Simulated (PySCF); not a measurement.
triplet silylene (H2Si), triplet, at a GFN2-xTB geometry.

The PySCF input:
```python
from pyscf import gto, scf, dft

mol = gto.M(
    atom='''
Si   -0.006391   -0.001951    0.085235
H     0.045667    1.283842   -0.567511
H     0.043812   -1.256535   -0.625785
''',
    basis='sto-3g',
    charge=0,
    spin=2,
    verbose=4,
)

mf = dft.UKS(mol)
mf.xc = 'bhandhlyp'
mf.grids.atom_grid = (99, 590)
mf.grids.prune = None
mf.kernel()
```

Predict the total energy from BHANDHLYP/STO-3G in PySCF.

-287.1734 Eh

Give the Mulliken (on the basis functions themselves) charges in atom order at the level BHANDHLYP/STO-3G.

Si1 0.26, H2 -0.13, H3 -0.13

What is the computed <S^2> (BHANDHLYP/STO-3G)?

2.000

What number of basis functions does BHANDHLYP/STO-3G give?

11

Estimate the nuclear repulsion energy that BHANDHLYP/STO-3G returns for this input.

10.4769 Eh

These values belong to the state on which the SCF converged, which isn't shown to be the lowest.
